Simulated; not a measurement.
Program: an electronic-structure code.

Input:

```yaml
crystal:
  lattice:
    - [0.0, 5.43, 5.43]
    - [5.43, 0.0, 5.43]
    - [5.43, 5.43, 0.0]
  atoms:
    - { symbol: Si, position: [0.03942571, -0.01030851, -0.01462006] }
    - { symbol: Si, position: [0.13274807, 0.12900952, 0.12640382] }
    - { symbol: Si, position: [-0.00377817, 0.00563901, 0.49899288] }
    - { symbol: Si, position: [0.13278906, 0.12891464, 0.6116555] }
    - { symbol: Si, position: [-0.0021173, 0.50325398, 0.00154973] }
    - { symbol: Si, position: [0.1379752, 0.61245185, 0.12462575] }
    - { symbol: Si, position: [-0.00206689, 0.50316409, 0.49708109] }
    - { symbol: Si, position: [0.10991489, 0.63165756, 0.62904783] }
    - { symbol: Si, position: [0.50669737, 0.00756613, 0.00233373] }
    - { symbol: Si, position: [0.66773589, 0.10121995, 0.11539236] }
    - { symbol: Si, position: [0.50674988, 0.00747567, 0.48326692] }
    - { symbol: Si, position: [0.62362215, 0.13671096, 0.61967495] }
    - { symbol: Si, position: [0.51238807, 0.47260458, 0.00744378] }
    - { symbol: Si, position: [0.62585312, 0.61752971, 0.13271655] }
    - { symbol: Si, position: [0.48102368, 0.51085804, 0.50397134] }
    - { symbol: Si, position: [0.62585401, 0.61750461, 0.62368489] }
    - { symbol: Cu, position: [0.46356058, 0.83927211, 0.84849781] }
total_charge: 1
basis:
  ecutwfc: 420.0
kpoints:
  mp_grid: { grid: [2, 2, 2] }
hamiltonian:
  xc: pbe
  pseudopotentials: { kind: paw, paw: { folder: soft_1 } }
scf:
  occupations: { method: gaussian, width: 0.02 }
  lower_state_search: "off"
  max_iter: 67
neb:
  images: 3
  f_tol: 0.03
  initial_path: idpp
  max_iterations: 8
  spring: -5.0
  final_atoms:
    - { symbol: Si, position: [-0.00823799, -0.00086083, 0.00087187] }
    - { symbol: Si, position: [0.12206474, 0.11842855, 0.14141683] }
    - { symbol: Si, position: [0.00835797, -0.04246512, 0.50921432] }
    - { symbol: Si, position: [0.11683257, 0.11245505, 0.61717929] }
    - { symbol: Si, position: [-0.00206342, 0.49238641, 0.01310908] }
    - { symbol: Si, position: [0.12288458, 0.62707902, 0.12773432] }
    - { symbol: Si, position: [-0.00028394, 0.48688299, 0.50020103] }
    - { symbol: Si, position: [0.13897045, 0.58589461, 0.63932476] }
    - { symbol: Si, position: [0.50440438, 0.00159002, 0.00503776] }
    - { symbol: Si, position: [0.62058724, 0.14379395, 0.12084572] }
    - { symbol: Si, position: [0.5002945, -0.00068676, 0.49213256] }
    - { symbol: Si, position: [0.64065749, 0.11860954, 0.62253749] }
    - { symbol: Si, position: [0.49536382, 0.5149566, -0.00420605] }
    - { symbol: Si, position: [0.62540661, 0.62897294, 0.12571689] }
    - { symbol: Si, position: [0.51264454, 0.49254879, 0.49831659] }
    - { symbol: Si, position: [0.62730525, 0.62723713, 0.62325065] }
    - { symbol: Cu, position: [0.27534067, 1.16187741, 0.77606363] }
  order_check: true
```

Launched with:

```bash
$ dft run input.yaml --threads 1 --pin off --max-ram 3072MiB --backend cpu --events-out ev --progress --plain --runs-dir out
```

Problem. What does the program answer?

Solution. The input was rejected before any iteration.

```
Error: invalid value for `neb.spring`: must be finite and > 0; got -5 eV/Å²
```

Time and hardware: the PBE path search behind this (17 atoms in its input) lasted 0.03 s of wall time on one thread of AMD EPYC 9R45 (Zen 5). The host was shared, and the program was a development build.
